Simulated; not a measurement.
Correlation energies from several functionals, in hartree. Species: Yb2+ [Xe] 4f14; Hf4+ [Xe] 4f14; Yb2+ [Xe] 4f14; Ar11+ [He] 2s2 2p3; Bh [Rn] 5f14 6d5 7s2. Calculated with a radial shooting solver on a logarithmic mesh with Libxc functionals: non-relativistic Kohn-Sham, PBE, spin-polarised, spherical densities, point nucleus. Every spin shell is full or empty, so the densities are truly spherical. Functionals are evaluated on that one density, not self-consistently.

| functional | Yb2+ | Hf4+ | Yb2+ | Ar11+ | Bh |
|---|---|---|---|---|---|
| PW92 | -7.0468 | -7.1723 | -7.0468 | -0.63470 | -11.543 |
| Wigner | -3.6932 | -3.7061 | -3.6932 | -0.29247 | -5.7123 |
| PW91 | -4.4012 | -4.4735 | -4.4012 | -0.25752 | -7.4601 |
| OP (B88) | -3.6192 | -3.6659 | -3.6192 | -0.26600 | -5.8187 |
| revTPSS | -4.1300 | -4.1926 | -4.1300 | -0.22739 | -7.0227 |
| SCAN | -4.1500 | -4.2044 | -4.1500 | -0.22197 | -7.0509 |
| B95 | -5.0830 | -5.1871 | -5.0830 | -0.29640 | -8.7275 |
| Tao-Mo | -3.9984 | -4.0627 | -3.9984 | -0.18985 | -6.8544 |

Cost: 5 timed runs behind this took 0.1 to 0.38 s of wall time each (median 0.33 s), on one thread (processor not recorded).
